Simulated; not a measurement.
Reactions of `C[CH2][Sn]([F])([F])[F]`.

Program: an electronic-structure code. Geometries: PBE0-D4/def2-TZVP. ΔE: electronic, gas phase. CBS: MP2 limit from def2 TZ/QZ plus the TZ coupled-cluster correction, frozen cores. This one scheme is used for every species. Elements past krypton have def2 core potentials. For Sn outer-core shells are correlated without core-valence functions, which leaves a few kJ/mol of doubt a bond. Each species was taken in one conformer, which may not be the lowest.

**Question.** Order these by ΔE at CCSD(T)/CBS, lowest first. (An estimate is asked.)
A. `C[CH2][Sn]([F])([F])[F]` + dimethylamine → `C[N](C)[Sn]([F])([F])[F]` + ethane
B. `C[CH2][Sn]([F])([F])[F]` + silanol → `[F][Sn]([F])([F])[O][SiH3]` + ethane
C. `C[CH2][Sn]([F])([F])[F]` + H₂ → `C[CH2][SnH]([F])[F]` + H–F
D. `C[CH2][Sn]([F])([F])[F]` + trimethylsilanol → `C[Si](C)(C)[O][Sn]([F])([F])[F]` + ethane
E. `C[CH2][Sn]([F])([F])[F]` → F₂ + `C[CH2][Sn][F]`
F. `C[CH2][Sn]([F])([F])[F]` + `C=[CH][AlH][CH3]` → `C=[CH][Al]([CH3])[CH3]` + `[CH3][Sn]([F])([F])[F]`

**Answer.** F (-0.55 eV), D (-0.33 eV), B (-0.19 eV), A (+0.01 eV), C (+0.40 eV), E (+7.27 eV).

Largest T1 diagnostic: 0.015, for `[F][Sn]([F])([F])[O][SiH3]`.

Wall-clock times of runs on species here: PBE0-D4/def2-TZVP vibrational analysis (15 runs), 0.15 s to 5.1 min each. They ran on 2 to 8 threads of various AMD EPYC and Arm Neoverse processors (where recorded), plus one NVIDIA H100 GPU for 2 of the runs. Some shared hosts and GPUs; development build.
